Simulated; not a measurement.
Total energies of AlMe3 (C₃H₉Al) from the program at PBE0-D4/def2-TZVP, gas phase (1 Eh = 27.2114 eV = 2625.5 kJ/mol). The reference geometry is relaxed at PBE-D4/def2-SVP.

| atom | x (Å) | y (Å) | z (Å) |
| --- | --- | --- | --- |
| Al1 | -0.0047 | -0.0035 | 0.0074 |
| C2 | -0.6673 | -1.4453 | -1.1660 |
| H3 | -0.0126 | -2.3405 | -1.1912 |
| H4 | -0.7761 | -1.0822 | -2.2123 |
| H5 | -1.6829 | -1.7784 | -0.8581 |
| C6 | -1.0649 | 1.6441 | 0.2418 |
| H7 | -0.5010 | 2.5294 | -0.1281 |
| H8 | -1.2628 | 1.8438 | 1.3179 |
| H9 | -2.0419 | 1.6293 | -0.2835 |
| C10 | 1.7275 | -0.2023 | 0.9317 |
| H11 | 1.9889 | 0.6532 | 1.5878 |
| H12 | 2.5541 | -0.3245 | 0.1968 |
| H13 | 1.7439 | -1.1230 | 1.5558 |

```json
{"state": "charge 0 singlet", "geometry": "reference", "energy (Eh)": "-361.96924"}
{"state": "charge 1 doublet", "geometry": "reference", "energy (Eh)": "-361.61823"}
{"state": "free Al atom (doublet)", "geometry": "–", "energy (Eh)": "-242.24894"}
{"state": "free C atom (triplet)", "geometry": "–", "energy (Eh)": "-37.80537"}
{"state": "free H atom (doublet)", "geometry": "–", "energy (Eh)": "-0.50104"}
```

(1) Work out the vertical ionisation energy to the doublet.

(2) What is the binding energy per atom against free atoms?

(1) E(charge 1 doublet) − E(charge 0 singlet) = -361.61823 − (-361.96924) = 0.35101 Eh = 9.55 eV. For comparison, −ε of the highest occupied level is 7.55 eV at this level, 2.00 eV less.

(2) Atoms: 1 × (-242.24894) + 3 × (-37.80537) + 9 × (-0.50104) = -360.17441 Eh. Binding: -360.17441 − (-361.96924) = 1.79483 Eh = 48.84 eV, or 3.76 eV for each of 13 atoms (no zero-point energy, no counterpoise term).

Time and hardware: of two timed runs behind this (PBE0-D4/def2-TZVP single point; inputs of 13 atoms), the shorter took 1.9 s of wall time and the longer 8.5 s, on 4 threads of Arm Neoverse V1. Launch command: `dft run in.yaml --threads 4 --pin off --events-out ev --progress --plain --max-ram 3916MiB`. The hosts were shared with other jobs. The program was a development build.
